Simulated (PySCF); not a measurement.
Compound: C₅H₆O₂S₂.
Geometry (GFN2-xTB, Å), atoms numbered from 1 in this order:
```xyz
15
C5H6O2S2 angstrom
C     -2.2454    0.8116    0.5430
S     -1.5365   -0.6071   -0.3356
O     -2.0095   -0.5934   -1.6902
O     -1.7371   -1.7911    0.4498
C      0.2036   -0.2514   -0.3365
C      1.1938   -0.9631    0.2649
C      2.4667   -0.3891    0.0559
C      2.4081    0.7417   -0.6964
S      0.8017    1.1255   -1.1749
H     -2.0191    1.7072   -0.0210
H     -3.3160    0.6605    0.6005
H     -1.8110    0.8419    1.5338
H      1.0008   -1.8586    0.8256
H      3.3789   -0.8007    0.4475
H      3.2166    1.3741   -1.0052
```

Method used: TDDFT PBE0/def2-SVPD, vertical, gas phase, core orbitals frozen in the response (PySCF).

Transition dipole moments from the ground state, in atomic units and in the frame of the coordinates above (overall signs are arbitrary), for the states with f of 0.002 or more among the lowest 8:

| state | E (eV) | μx | μy | μz |
| --- | --- | --- | --- | --- |
| S1 | 5.479 | -0.812 | -0.516 | 0.276 |
| S2 | 5.727 | 0.725 | -0.354 | 0.325 |
| S3 | 5.967 | -0.213 | 0.046 | 0.067 |
| S4 | 6.312 | 0.180 | -0.022 | 0.056 |
| S5 | 6.336 | -0.145 | 0.023 | 0.062 |
| S8 | 7.018 | -0.024 | -0.136 | -0.042 |

**Question.** What oscillator strength does each state have?

**Answer.** f = (2/3) ΔE |μ|² with ΔE in hartree (27.2114 eV).

```tsv
state	|μ|² (au)	|μ| (D)	f
S1	1.001	2.54	0.134
S2	0.756	2.21	0.106
S3	0.052	0.58	0.008
S4	0.036	0.48	0.006
S5	0.025	0.41	0.004
S8	0.021	0.37	0.004
```

**Question.** Which bond between heavy atoms lies closest to the direction of the S1 transition dipole?

**Answer.** C6–C7, at 11° from it; next S2–C5 at 26°.

**Question.** What angle do the transition dipoles of S1 and S2 make?

**Answer.** |cos θ| = |μa·μb| / (|μa| |μb|) = 0.36, so θ ≈ 69° (taken between 0 and 90°, since the signs are arbitrary).

**Question.** What peak molar absorption coefficient would the strongest computed level give as a lone Gaussian band 0.4 eV wide at half height?

**Answer.** ε(max) = 2.175×10⁸ f / FWHM, with the width in cm⁻¹. S1: 2.175×10⁸ × 0.1343 / 3226 ≈ 9100 L mol⁻¹ cm⁻¹.

One conformer stands for the species.

Cost: the TDDFT PBE0/def2-SVPD run behind this (15 atoms in its input) needed 67 s (wall time) on one thread (processor not recorded).
